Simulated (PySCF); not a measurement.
**How methods differ on the ionisation energy of Ra(68+)**

Ra(68+) [Ar] 3d2 (3F) → Ra(69+) [Ar] 3d1 (2D), as a difference of total energies. Computed with PySCF 2.14 in an even-tempered Gaussian basis (16 s from 21 bohr⁻², ratio 2.5; 10 p from 28 bohr⁻², ratio 2.5; 7 d from 28 bohr⁻², ratio 2.5; 4 f from 97 bohr⁻², ratio 2.7; 3 g from 150 bohr⁻², ratio 2.7), with no relativity, point nucleus. Correlated levels: outer shells: [Ne] frozen; virtual orbitals above 40 to 60 times the deepest correlated orbital energy dropped. The calculations carry no spin-orbit coupling.

```csv
method,ionisation energy (eV)
UHF,7925.9
LDA,7922.8
PBE,7924.6
PBE0,7925.3
r2SCAN,7928.1
r2SCAN0,7927.9
TPSS,7924.3
MP2 (outer shells),7924.3
SCS-MP2 (outer shells),7924.3
```

Spin-orbit coupling is strong in these open shells (close to jj coupling). The scalar numbers leave it out and a first-order estimate fails, so it can dominate the gap to the real levels.

The gap to the reference is mostly relativistic.

For comparison: 8080 ± 50 eV (theoretical estimate listed by NIST; NIST Atomic Spectra Database, ionization energies).
